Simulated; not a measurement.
Reaction (formal exchange of groups at the Si–C bond): `[SiH3][SiH2]CS` + `C=C=C` → `C=C=C[SiH2][SiH3]` + CH₃SH

Gas-phase electronic energies from the program, PBE0-D4/def2-TZVP geometries. CCSD(T)/CBS is the MP2 limit (def2-TZVPP, def2-QZVPP) plus CCSD(T) − MP2 in def2-TZVPP, frozen cores. This one scheme is used for every species. Functionals use def2-TZVPP. B3LYP here is the variant with VWN-RPA as its local correlation; programs differ in this. One conformer a species, not always the lowest.

Question: Is it downhill or uphill in electronic energy at CCSD(T)/CBS, and by how much? (An estimate is asked.)

Answer: Computed: Downhill: ΔE = -17.0 kJ/mol.

Question: What do these levels give: PBE0-D4, B3LYP-D4, ωB97X-V, r2SCAN, B3LYP, HF/def2-TZVPP, SCS-MP2/def2-TZVPP, CCSD(T)/def2-TZVPP, HF/def2-QZVPP, MP2/def2-QZVPP, SCS-MP2/def2-QZVPP, HF/CBS(def2)? (Best estimate.)

Answer: the program gave: PBE0-D4 -18.8, B3LYP-D4 -19.6, ωB97X-V -18.1, r2SCAN -20.1, B3LYP -21.1, HF/def2-TZVPP -23.8, SCS-MP2/def2-TZVPP -20.7, CCSD(T)/def2-TZVPP -17.7, HF/def2-QZVPP -24.0, MP2/def2-QZVPP -20.3, SCS-MP2/def2-QZVPP -20.4, HF/CBS(def2) -24.0 kJ/mol.

Largest T1 diagnostic among the species: 0.013.

In def2-TZVPP, CCSD(T) changes the Hartree–Fock value by +6.1 kJ/mol (the triples alone add +0.2 kJ/mol) and MP2 changes it by +3.1 kJ/mol.

Wall times of runs on species here (6 to 13 atoms): PBE0-D4/def2-TZVPP single point (4 runs), 0.35 to 3.8 s each; CCSD(T)/def2-QZVPP single point (2 runs), 14 s to 1.9 min each. They ran on 4 threads of various Arm Neoverse and Intel Xeon processors. The hosts were shared, so the times are rough. The program was a development build.
